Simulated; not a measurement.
Values are calculated unless marked as measured or tabulated.
Fl11+, 103 electrons, occupied as [Rn] 5f13 6d4 (not the ground configuration). Level of theory: scalar-relativistic Kohn-Sham, LDA (Slater exchange, Perdew-Wang correlation), spin-polarised, spherical densities, finite nucleus; open shells are filled with parallel spins first (spin-orbit coupling, left out, can overturn this in heavy ions); Fermi nuclear charge, rms radius 6.1 fm (estimated from 0.836 A^(1/3) + 0.57 fm) (a radial shooting solver on a logarithmic mesh with Libxc functionals).

Unscreened Slater integrals over Kohn-Sham orbitals (cm^-1). They are taken over the spin-up orbitals.

| integral | value |
|---|---|
| F0(6d,6d) | 155990 |
| F2(6d,6d) | 85927 |
| F4(6d,6d) | 59520 |
| F0(6d,6p) | 169190 |
| F2(6d,6p) | 89207 |
| G1(6d,6p) | 104000 |
| G3(6d,6p) | 66933 |
| F0(6d,5f) | 188200 |
| F2(6d,5f) | 64910 |
| F4(6d,5f) | 34315 |
| G1(6d,5f) | 20823 |
| G3(6d,5f) | 20255 |
| G5(6d,5f) | 16909 |
| F0(6d,6s) | 178700 |
| G2(6d,6s) | 52845 |
| F0(6p,6p) | 188770 |
| F2(6p,6p) | 104300 |
| F0(6p,5f) | 219510 |
| F2(6p,5f) | 90365 |
| G2(6p,5f) | 40072 |
| G4(6p,5f) | 33133 |
| F0(6p,6s) | 204430 |
| G1(6p,6s) | 120040 |
| F0(5f,5f) | 300090 |
| F2(5f,5f) | 154240 |
| F4(5f,5f) | 103620 |
| F6(5f,5f) | 77365 |
| F0(5f,6s) | 252500 |
| G3(5f,6s) | 64953 |
| F0(6s,6s) | 227890 |

Derived for the open shells (J is the average intra-shell exchange parameter used in DFT+U). 5f: F4/F2 = 0.672, F6/F2 = 0.502, J = (286 F2 + 195 F4 + 250 F6)/6435 = 13000 cm^-1. 6d: Racah B = F2/49 - 5 F4/441 = 1079 cm^-1, C = 35 F4/441 = 4724 cm^-1, C/B = 4.38, F4/F2 = 0.693, J = (F2 + F4)/14 = 10390 cm^-1.

Time and hardware: the calculation behind this needed 0.39 s of wall time on one thread (processor not recorded).
